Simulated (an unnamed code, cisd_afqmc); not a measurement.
System: Ga₂H₆, charge 0, singlet. Ga2H6 (SMILES [GaH3].[GaH3]).
B3LYP-D3(BJ)/def2-TZVP minimum from the unnamed code:
```xyz
8

Ga     1.3073    -0.0025     0.0010
Ga    -1.3073     0.0025    -0.0010
H      0.0023     1.1770     0.0046
H      1.9571    -0.0093     1.4134
H      1.9593     0.0017    -1.4103
H     -0.0023    -1.1770    -0.0046
H     -1.9593    -0.0017     1.4103
H     -1.9571     0.0093    -1.4134
```
Charge 0, spin multiplicity 1.

Atomisation energy term by term, kcal/mol (programs: unnamed code, cisd_afqmc). UHF or UKS for unpaired electrons; spin-orbit terms are left out. Cores are frozen in correlated methods (noble-gas shells, and filled d and f shells in the p block). No relativity. The Monte Carlo rows (phaseless AFQMC, CISD trial, step 0.005/hartree) carry one-sigma bars that omit the constraint's bias. Outlying blocks are dropped, and bars are widened where a walk drifts. Over all cases where full CI ran beside it in this data, AFQMC minus full CI had a median of +0.1 mEh and passed +0.4 mEh in a tenth of the cases. CBS(X,Y): correlation extrapolated as X^-3, Hartree-Fock from the larger set. A bracket is a step between two methods taken in the basis named. Where a partner has so few electrons that a lower coupled-cluster level is exact, that level stands in.

```
term                               basis  kcal/mol
------------------  --------------------  --------
Hartree-Fock                     cc-pVQZ    319.43
CCSD correlation    CBS(cc-pVTZ,cc-pVQZ)     99.31
(T)                 CBS(cc-pVTZ,cc-pVQZ)      2.67
CCSDT(Q) - CCSD(T)               cc-pVTZ      0.38
sum: De                                      421.8
```

The step beyond CCSD(T) by other levels: AFQMC/CISD in cc-pVDZ 0.13 ± 0.12; CCSDT(Q) in cc-pVDZ 0.37 kcal/mol.
